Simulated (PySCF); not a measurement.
## From a computed spectrum to the compound

A species of 7 atoms with charge 0 has these harmonic modes (PBE0, small Gaussian bases with core potentials, PySCF 2.14.0):

| cm⁻¹ | km/mol | symmetry |
| --- | --- | --- |
| -20 | – | a2'' |
| 48 | 9.2 | e' |
| 48 | 9.2 | e' |
| 108 | 8.6 | a2'' |
| 126 | 0.0 | e'' |
| 126 | 0.0 | e'' |
| 141 | 0.0 | a2' |
| 217 | 0.1 | e' |
| 217 | 0.1 | e' |
| 344 | 0.0 | a1' |
| 368 | 139.7 | e' |
| 368 | 139.7 | e' |
| 2281 | 131.3 | e' |
| 2281 | 131.3 | e' |
| 2284 | 0.0 | a1' |

Q: Which species is it, and in which structure?

A: Gd(CN)3 (singlet in the valence; each metal's 4f electrons, 7 of them, lie in its core potential, out of spins and levels):
```xyz
7

Gd    0.0000    0.0000    0.0000
C     2.3711    0.0000    0.0000
N     3.5378    0.0000    0.0000
C    -1.1856    2.0535    0.0000
N    -1.7689    3.0638    0.0000
C    -1.1856   -2.0535    0.0000
N    -1.7689   -3.0638    0.0000
```
 Negative wavenumbers this small are taken as noise. An lcecp potential fixes the number of 4f electrons, so in runs with it no electron can move into or out of that shell.
 The answer isn't unique; the calculation gave this one.

Time and hardware: the PySCF run behind this (7 atoms in its input) took 51 s (wall time) on 2 threads of Arm Neoverse V1. The host was shared, so the time is rough.
